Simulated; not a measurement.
Po IV, configuration [Xe] 4f14 5d9 6s2 6p2 (not the ground configuration). Calculated with a radial shooting solver on a logarithmic mesh with Libxc functionals: non-relativistic Kohn-Sham, PBE, spin-polarised, spherical densities, point nucleus; open shells are filled with parallel spins first (spin-orbit coupling, left out, can overturn this in heavy ions); relativity is left out, which matters for an element this heavy.

Radial electron density D(r) = 4 pi r^2 rho(r):

```
   r/bohr * D(r) (the largest magnitude, 153, reaches the edge; | marks zero)
 0.002665 |        *
 0.003612 |             *
 0.004856 |                   *
 0.006529 |                           *
 0.008849 |                                  *
   0.0119 |                                      *
  0.01612 |                                     *
  0.02168 |                                   *
  0.02938 |                                     *
   0.0395 |                                               *
   0.0531 |                                                      *
  0.07197 |                                                  *
  0.09676 |                                             *
   0.1311 |                                                   *
   0.1763 |                                             *
   0.2389 |                               *
   0.3213 |                                   *
   0.4319 |                              *
   0.5854 |             *
    0.787 |         *
    1.067 |      *
    1.434 |  *
    1.944 |*
    2.613 |*
    3.513 *
    4.761 *
    6.401 *
```

D(r) has 4 maxima, at r = 0.0134, 0.0553, 0.141, 0.348 bohr, and minima at 0.0233, 0.0937, 0.253 bohr, inside which lie 1.93, 11.43, 30.61 electrons.

Timing: the calculation behind this took 0.23 s of wall time on one thread (processor not recorded).
